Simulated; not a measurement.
Consider the formal exchange of groups at a B–C bond: `CB[CH2][GaH2]` + `CC(N)O` → `CBC(C)N` + `O[CH2][GaH2]`.

Program: an electronic-structure code. Geometries: PBE0-D4/def2-TZVP. ΔE: electronic, gas phase. CCSD(T)/CBS adds triple-zeta CCSD(T) − MP2 to the extrapolated MP2 energy (def2 sets, frozen cores). DFT in def2-TZVPP. B3LYP here is the variant with VWN-RPA as its local correlation; programs differ in this. For Ga outer-core shells are correlated without core-valence functions, which leaves a few kJ/mol of doubt a bond. Scalar relativity is left out up to krypton. One conformer a species, not always the lowest.

`CB[CH2][GaH2]`:

```xyz
12

C    -0.835    1.080   -1.132
B    -0.056    0.897    0.213
C     1.104   -0.081    0.388
Ga    0.200   -1.786    0.903
H    -1.915    0.958   -0.990
H    -0.716    2.119   -1.465
H    -0.513    0.426   -1.946
H    -0.435    1.520    1.174
H     1.793    0.125    1.208
H     1.622   -0.350   -0.539
H     0.214   -2.244    2.403
H    -0.462   -2.665   -0.217
```

`CC(N)O`:

Z-matrix (Å, degrees):
```
C
C 1 1.510
H 1 1.090 2 110.4
H 1 1.090 2 110.2 3 121.1
H 1 1.093 2 109.7 3 -119.0
N 2 1.435 1 110.4 3 -179.5
O 2 1.426 1 106.0 3 55.8
H 2 1.098 1 109.8 3 -61.9
H 6 1.012 2 112.1 1 175.4
H 6 1.013 2 110.5 1 -63.8
H 7 0.961 2 108.3 1 -175.5
```

`CBC(C)N`:

Cartesian coordinates in Å:
```
C 1.886 -0.898 0.228
B 0.345 -1.007 0.051
C -0.566 0.193 -0.375
C -1.750 0.340 0.581
N 0.127 1.471 -0.481
H 2.322 -1.063 -0.772
H 2.216 0.094 0.547
H 2.322 -1.664 0.871
H -0.207 -2.068 0.178
H -0.995 -0.142 -1.345
H -2.427 1.130 0.240
H -1.406 0.614 1.582
H -2.322 -0.587 0.649
H -0.480 2.183 -0.872
H 0.937 1.405 -1.082
```

`O[CH2][GaH2]`:

```xyz
8

O     0.176    0.632    1.306
C     0.595   -0.266    0.274
Ga   -0.870    0.015   -1.049
H     0.803    0.598    2.033
H     0.644   -1.299    0.638
H     1.581    0.008   -0.119
H    -2.181   -0.847   -0.960
H    -0.748    1.157   -2.122
```

| level | ΔE (kJ/mol) | difference from CCSD(T)/CBS |
| --- | --- | --- |
| PBE-D4 | 113.9 | -1.3 |
| r2SCAN-D4 | 119.3 | 4.1 |
| PBE0-D4 | 114.8 | -0.4 |
| B3LYP-D4 | 110.7 | -4.5 |
| PBE | 113.9 | -1.3 |
| r2SCAN | 119.5 | 4.3 |
| PBE0 | 114.9 | -0.3 |
| B3LYP | 110.5 | -4.7 |
| HF/def2-TZVPP | 109.4 | -5.8 |
| MP2/def2-TZVPP | 119.6 | 4.4 |
| SCS-MP2/def2-TZVPP | 114.3 | -0.9 |
| CCSD/def2-TZVPP | 113.3 | -1.9 |
| HF/def2-QZVPP | 108.8 | -6.4 |
| MP2/def2-QZVPP | 119.2 | 4.0 |
| SCS-MP2/def2-QZVPP | 113.8 | -1.4 |
| MP2/CBS(def2) | 119.3 | 4.1 |
| CCSD(T)/CBS | 115.2 | 0 |

Largest T1 diagnostic among the species: 0.012.

In def2-TZVPP, CCSD(T) changes the Hartree–Fock value by +6.1 kJ/mol (the triples alone add +2.2 kJ/mol) and MP2 changes it by +10.2 kJ/mol.

CCSD(T)/CBS has its own doubt, a few kJ/mol and more with outer-core shells, so smaller differences from it don't rank the levels.

Wall times of runs on species here (8 to 15 atoms): PBE-D4/def2-TZVPP single point (4 runs), 1.6 to 3 s each on 2 to 4 threads; PBE0-D4/def2-TZVPP single point (4 runs), 1.9 to 3.4 s each on 2 to 4 threads; r2SCAN-D4/def2-TZVPP single point (4 runs), 2.7 to 6 s each on 2 to 4 threads; MP2/def2-QZVPP single point (4 runs), 13 to 38 s each on 2 to 4 threads; PBE0-D4/def2-TZVP vibrational analysis (2 runs), 64 s to 2.1 min each on 2 threads; CCSD(T)/def2-TZVPP single point (4 runs), 33 s to 15 min each on 2 to 4 threads. They ran on various Arm Neoverse and Intel Xeon processors. The hosts were shared, so the times are rough. The program was a development build.
